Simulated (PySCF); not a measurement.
## A survey of ¹⁷O NMR shifts

Method: NMR shieldings at PBE0/pcSseg-1/GIAO, coordinates at the GFN2-xTB level, in PySCF 2.14.0 with density-fitted response routines (single conformer, averaged over atoms made equivalent by symmetry, fast rotation or ring inversion, no relativistic terms, no solvent).

Shieldings were converted by a linear fit to measured shifts: ¹⁷O (scatter 10.7 ppm rms, 12.2 ppm with the 3 outliers that the fit left out vs liquid water, solution or neat liquid). Occasional misses reach two or three times the rms, and more in compound classes unlike the fitted ones.

Q: Give the ¹⁷O shifts of `CC[C@@]1(F)CO[S@](=O)O1`.

A: 
```csv
compound,environment,δ (ppm)
[CH3:1][CH2:2][C@@:3]1([F:4])[CH2:5][O:6][S@:7](=[O:8])[O:9]1,O8: S=O oxygen,264.4
[CH3:1][CH2:2][C@@:3]1([F:4])[CH2:5][O:6][S@:7](=[O:8])[O:9]1,"O9: oxygen bonded to C, S, in a 5-membered ring",200.7
[CH3:1][CH2:2][C@@:3]1([F:4])[CH2:5][O:6][S@:7](=[O:8])[O:9]1,"O6: oxygen bonded to C, S, in a 5-membered ring",133.6
```

Q: Order these by ¹⁷O shift, lowest first.
A. C=CC[C@]1([SiH3])C=CO[SiH2]1
B. Cc1ccoc1
C. OCC=C1C=C1
D. C=C1C=COC1

A: C (12.8 ppm, alcohol oxygen), A (58.5 ppm, oxygen bonded to C, Si, in a 5-membered ring), D (99.5 ppm, ether oxygen), B (231.5 ppm, aromatic ring oxygen).

Cost: 5 timed runs behind this (PBE0/pcSseg-1 NMR shielding; inputs of 12 to 21 atoms) took 12 to 46 s of wall time each (median 24 s), on one thread of Arm Neoverse N1 or Arm Neoverse V1 (where recorded). Some hosts were shared with other jobs, which can slow a run.
